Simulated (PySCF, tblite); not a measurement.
Isomers of C2H9N3Si2, one GFN2-xTB conformer each. Single-point energies are computed at PBE0/pcSseg-1 (PySCF, gas phase, no added dispersion term), electronic only.

```tsv
SMILES	GFN2-xTB relative energy (kcal/mol)
N#C[SiH2]C[SiH](N)N	34.6
CN[Si@H](N)[SiH2]C#N	35.7
N#C[SiH2]CN[SiH2]N	31.3
N#C[Si@H](N)NC[SiH3]	31.4
CN[Si@@H](C#N)[SiH2]N	35.4
N#CC[Si@H](N)N[SiH3]	0.0
```

Conformers: `[N:1]#[C:2][SiH2:3][CH2:4][SiH:5]([NH2:6])[NH2:7]` with C2–Si3–C4–Si5 -56°, Si3–C4–Si5–N6 57°, C4–Si5–N6–H -71° and 63°, C4–Si5–N7–H -57° and 169°; `[CH3:1][NH:2][Si@H:3]([NH2:4])[SiH2:5][C:6]#[N:7]` with C1–N2–Si3–N4 178°, N2–Si3–N4–H 49° and -176°, N2–Si3–Si5–C6 -179°; `[N:1]#[C:2][SiH2:3][CH2:4][NH:5][SiH2:6][NH2:7]` with C2–Si3–C4–N5 180°, Si3–C4–N5–Si6 152°, C4–N5–Si6–N7 178°, N5–Si6–N7–H -177° and 50°; `[N:1]#[C:2][Si@H:3]([NH2:4])[NH:5][CH2:6][SiH3:7]` with C2–Si3–N4–H -63° and 75°, C2–Si3–N5–C6 -47°, Si3–N5–C6–Si7 152°; `[CH3:1][NH:2][Si@@H:3]([C:4]#[N:5])[SiH2:6][NH2:7]` with C1–N2–Si3–C4 -77°, N2–Si3–Si6–N7 -79°, Si3–Si6–N7–H -45° and 177°; `[N:1]#[C:2][CH2:3][Si@H:4]([NH2:5])[NH:6][SiH3:7]` with C2–C3–Si4–N5 -56°, C3–Si4–N5–H -178° and 45°, C3–Si4–N6–Si7 -74°.

Problem. What does PBE0/pcSseg-1 give for the same structures?

Solution. 
```tsv
SMILES	PBE0/pcSseg-1 E (Eh)	PBE0/pcSseg-1 (kcal/mol)	GFN2-xTB (kcal/mol)	point group
N#C[SiH2]C[SiH](N)N	-824.35520	0.0	34.6	C1
N#CC[Si@H](N)N[SiH3]	-824.35295	1.4	0.0	C1
N#C[Si@H](N)NC[SiH3]	-824.32186	20.9	31.4	C1
CN[Si@H](N)[SiH2]C#N	-824.32045	21.8	35.7	C1
CN[Si@@H](C#N)[SiH2]N	-824.31925	22.6	35.4	C1
N#C[SiH2]CN[SiH2]N	-824.31459	25.5	31.3	C1
```

GFN2-xTB puts N#CC[Si@H](N)N[SiH3] lowest instead; measured from each level's own lowest isomer, the values differ by up to 34.6 kcal/mol (N#C[SiH2]C[SiH](N)N: 34.6 against 0.0). Neighbours under 2.5 kcal/mol apart (N#C[SiH2]C[SiH](N)N and N#CC[Si@H](N)N[SiH3]; N#C[Si@H](N)NC[SiH3] and CN[Si@H](N)[SiH2]C#N; CN[Si@H](N)[SiH2]C#N and CN[Si@@H](C#N)[SiH2]N) can change places with a better method, another conformer or zero-point energy.

Problem. Which frontier levels, dipoles and rotational constants go with these structures?

Solution. 
```tsv
SMILES	HOMO (eV, PBE0/pcSseg-1)	LUMO (eV)	dipole (D)	A, B, C (MHz)
N#C[SiH2]C[SiH](N)N	-7.38	-0.20	3.92	2312, 1261, 989.4
N#CC[Si@H](N)N[SiH3]	-7.60	0.13	4.16	3751, 855.7, 732.2
N#C[Si@H](N)NC[SiH3]	-7.12	-0.42	3.61	2486, 942.8, 755.8
CN[Si@H](N)[SiH2]C#N	-6.97	-0.68	4.80	3198, 908.8, 769.7
CN[Si@@H](C#N)[SiH2]N	-7.20	-0.78	3.19	1682, 1460, 1047
N#C[SiH2]CN[SiH2]N	-7.04	-0.40	4.64	7127, 560.9, 532.6
```

Problem. What happens when harmonic zero-point energies from GFN2-xTB frequencies are added?

Solution. 
| SMILES | ZPE (kcal/mol) | electronic (kcal/mol) | with ZPE (kcal/mol) |
| --- | --- | --- | --- |
| N#C[SiH2]C[SiH](N)N | 69.8 | 0.0 | 0.0 |
| N#CC[Si@H](N)N[SiH3] | 68.4 | 1.4 | 0.1 |
| N#C[Si@H](N)NC[SiH3] | 68.7 | 20.9 | 19.9 |
| CN[Si@H](N)[SiH2]C#N | 70.3 | 21.8 | 22.3 |
| CN[Si@@H](C#N)[SiH2]N | 70.4 | 22.6 | 23.2 |
| N#C[SiH2]CN[SiH2]N | 68.8 | 25.5 | 24.5 |

The zero-point energies span 2.0 kcal/mol. The order is unchanged.

Problem. As an exercise, what shares would exp(−E/RT) give at 500 K from these electronic energies alone (no entropy, no degeneracies)?

Solution. RT = 0.994 kcal/mol: N#C[SiH2]C[SiH](N)N 80.6 %, N#CC[Si@H](N)N[SiH3] 19.4 %, N#C[Si@H](N)NC[SiH3] under 0.1 %, CN[Si@H](N)[SiH2]C#N under 0.1 %, CN[Si@@H](C#N)[SiH2]N under 0.1 %, N#C[SiH2]CN[SiH2]N under 0.1 %.

Wall-clock times with 16 atoms in the input: PBE0/pcSseg-1 NMR shielding in PySCF (6 runs), 25 to 60 s each. They ran on one thread of Arm Neoverse N1 or Arm Neoverse V1. The hosts were shared with other jobs.
